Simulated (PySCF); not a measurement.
HCl3OSn (SMILES [OH][Sn]([Cl])([Cl])[Cl]), singlet, geometry from GFN2-xTB (such geometries of metal compounds can be far from the true shape) (all electrons, no relativity). Base run: CASSCF(6,5)/STO-3G in PySCF.

Input for PySCF:
```python
from pyscf import gto, scf, mcscf
import numpy

mol = gto.M(
    atom='''
O    -1.776857   -0.099843    1.150825
Sn   -0.124231   -0.007155    0.088630
Cl   -0.192946    1.914144   -1.176602
Cl    1.579576    0.032832    1.593823
Cl   -0.032619   -1.871677   -1.257510
H    -2.591762   -0.123583    0.646812
''',
    basis='sto-3g',
    charge=0,
    spin=0,
    verbose=3,
)

mf = scf.RHF(mol)
mf.kernel()
mc = mcscf.CASSCF(mf, 5, 6)
mc.fix_spin_(ss=0.0)
mc.kernel()
occ = numpy.linalg.eigvalsh(mc.fcisolver.make_rdm1(mc.ci, mc.ncas, mc.nelecas))[::-1]
ss = mc.fcisolver.spin_square(mc.ci, mc.ncas, mc.nelecas)[0]
print('natural occupations', occ.round(4), ' <S^2>', round(ss, 4))
```

The base run was repeated with changes; each row names its change, and settings that it needs were set with it.

```tsv
change	ΔE vs base (kcal/mol)	natural occupations	<S^2> of the state	core-seconds (rough)
base	0.000	2.00 1.97 1.96 0.04 0.03	0.00	30
active space = 10 electrons, 9 orbitals	0.301	1.99 1.99 1.99 1.98 1.96 0.04 0.02 0.02 0.01	0.00	30
active space = 4 electrons, 6 orbitals	0.66	1.97 1.96 0.04 0.03 0.00 0.00	0.00	20
correction = SC-NEVPT2	(withheld)	2.00 1.97 1.96 0.04 0.03	0.00	30
orbitals = fixed (CASCI)	(withheld)	(withheld)	0.00	1
start = MP2 natural orbitals	0.000	2.00 1.97 1.96 0.04 0.03	0.00	20
active space = 2 electrons, 4 orbitals	(withheld)	(withheld)	0.00	8
conv_tol = 1e-5	0.002	2.00 1.97 1.96 0.04 0.03	0.00	30
active space = 6 electrons, 6 orbitals	-3.23	1.99 1.97 1.96 0.04 0.03 0.01	0.00	20
fix_spin_ = off	0.000	2.00 1.97 1.96 0.04 0.03	0.00	30
solver = newton	14.23	2.00 1.99 1.96 0.04 0.01	0.00	7
```

Task: Fill in the missing entries.

Result: 
- correction = SC-NEVPT2, ΔE vs base (kcal/mol): -22.12
- orbitals = fixed (CASCI), ΔE vs base (kcal/mol): 28.60
- orbitals = fixed (CASCI), natural occupations: 2.00 2.00 2.00 0.00 0.00
- active space = 2 electrons, 4 orbitals, ΔE vs base (kcal/mol): 18.42
- active space = 2 electrons, 4 orbitals, natural occupations: 1.96 0.03 0.00 0.00

Active orbitals are taken around the Fermi level unless the row says otherwise; CASSCF can end in different local minima, and two programs can end on different orbitals. State-averaged rows give the lowest state.
